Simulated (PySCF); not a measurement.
Species: Mo(C5H4Me)2(SH)2, C12H16MoS2 (singlet state).
Cartesian coordinates in Å at the PBE0-D3(BJ)/def2-SVP level; atoms count from 1:
```xyz
31
C12H16MoS2 angstrom
Mo     0.1080   -0.2830   -0.1399
C      0.4567   -0.2275    2.1606
C      1.7805   -0.2544    2.8380
C     -0.2930    0.9393    1.7885
C     -1.5439    0.5131    1.3023
C     -1.5904   -0.9140    1.3621
C     -0.3706   -1.3634    1.8940
H      2.3121   -1.1844    2.5925
H      1.6456   -0.1926    3.9303
H      2.3950    0.5913    2.5000
H      0.0478    1.9682    1.8802
H     -2.3363    1.1666    0.9441
H     -2.4155   -1.5434    1.0324
H     -0.0799   -2.3994    2.0507
C     -0.6910    0.9917   -1.8468
C     -0.8342    2.4747   -1.8132
C      0.4090    0.2652   -2.4086
C      0.1278   -1.1139   -2.3800
C     -1.1406   -1.3036   -1.7802
C     -1.6603   -0.0023   -1.4901
H     -1.5532    2.7921   -1.0443
H     -1.1859    2.8631   -2.7833
H      0.1378    2.9385   -1.5888
H      1.3375    0.7088   -2.7555
H      0.8102   -1.8987   -2.6927
H     -1.6439   -2.2571   -1.6327
H     -2.6559    0.2011   -1.1028
S      2.0558    1.2100   -0.1358
H      3.0799    0.3427   -0.3382
S      1.9141   -1.9410   -0.1232
H      1.2154   -3.0984   -0.2260
```

NICS = −σ at a ghost point: NICS(0) at the centroid of the ring atoms, NICS(1) 1 Å to either side along the normal of their mean plane, zz for the tensor component along that normal. Level: GIAO B3LYP/pcSseg-1 (def2-TZVP on Mo) (PySCF, non-relativistic apart from core potentials, gas phase) on the PBE0-D3(BJ)/def2-SVP geometry, one conformer. Atoms past krypton carry core potentials. Spin–orbit coupling is left out although an atom past zinc is present.

Ring bond lengths (Å): C2–C4 1.436, C4–C5 1.408, C5–C6 1.429, C6–C7 1.405, C7–C2 1.430; C15–C17 1.433, C17–C18 1.408, C18–C19 1.416, C19–C20 1.431, C20–C15 1.433.

Problem. What do the NICS probes read (ppm)?

Solution. 
```tsv
ring	type	NICS(0)	NICS(1), two faces	NICS(1)zz, two faces	rms pucker (Å)	centre to ring atoms, mean (Å)
C2–C4–C5–C6–C7	5-membered carbocycle	-23.3	-37.5 / -11.1	4.4 / -25.1	0.00	1.21
C15–C17–C18–C19–C20	5-membered carbocycle	-23.3	-37.7 / -11.2	6.4 / -24.4	0.01	1.21
```

Problem. What do they say, and how far can they be read as aromaticity?

Solution. 
- C2–C4–C5–C6–C7: mean NICS(1)zz -10.4 ppm, shielded. C2, C4, C5, C6, C7 have four or more neighbours, so the value isn't read as a sign of a π ring current. Mo1, outside the ring, lies only 1.00 Å from a NICS(1) probe, which then mostly feels that atom. The two faces differ by 29.5 ppm, so no symmetry operation interchanges them.
- C15–C17–C18–C19–C20: mean NICS(1)zz -9.0 ppm, shielded. C15, C17, C18, C19, C20 have four or more neighbours, and the NICS criterion for π rings isn't applied. Mo1, outside the ring, lies only 0.98 Å from a NICS(1) probe, which then mostly feels that atom. The two faces differ by 30.8 ppm, so no symmetry operation interchanges them.

Problem. At the first NICS(1) probe listed for ring C15–C17–C18–C19–C20, 1 Å off the ring, what do the in-plane components average?

Solution. The isotropic value is a third of the trace: (3 × -37.7 − (6.4))/2 = -59.8 ppm.

Problem. Give the inner angles of the rings.

Solution. 
- C2–C4–C5–C6–C7: C2 107.2°, C4 107.9°, C5 108.5°, C6 107.9°, C7 108.6°; sum 540.0° against 540° for a flat convex ring.
- C15–C17–C18–C19–C20: C15 105.4°, C17 109.6°, C18 108.6°, C19 106.8°, C20 109.5°; sum 539.9° against 540° for a flat convex ring.

Problem. How shielded are the nuclei of the rings and their hydrogens (means over atoms taken as equivalent)?

Solution. 
| atoms | environment | σ isotropic (ppm) |
| --- | --- | --- |
| C2 (×2) | carbon bonded to 3 C and Mo | 75.1 |
| C4 (×4) | carbon bonded to 2 C, Mo and H | 72.3 |
| C5 (×4) | carbon bonded to 2 C, Mo and H | 79.7 |
| H11 (×4) | hydrogen on carbon | 26.99 |
| H12 (×4) | hydrogen on carbon | 27.00 |

Problem. How do the values depend on the level or the medium?

Solution. 
| level | NICS(0), C2–C4–C5–C6–C7 | mean NICS(1)zz, C2–C4–C5–C6–C7 | NICS(0), C15–C17–C18–C19–C20 | mean NICS(1)zz, C15–C17–C18–C19–C20 |
| --- | --- | --- | --- | --- |
| B3LYP/pcSseg-1 (def2-TZVP on Mo), gas | -23.3 | -10.4 | -23.3 | -9.0 |
| PBE0/pcSseg-1 (def2-TZVP on Mo), gas | -23.8 | -12.4 | -23.8 | -11.1 |

The geometry is the same throughout.

Wall times with 31 atoms in the input: B3LYP/pcSseg-1 Mo:def2-TZVP NMR shielding, 87 s; PBE0/pcSseg-1 Mo:def2-TZVP NMR shielding, 2 min. They ran on 2 threads of Intel Xeon 6975P-C. Each time covers all that its run computed. The machines were shared with other jobs.
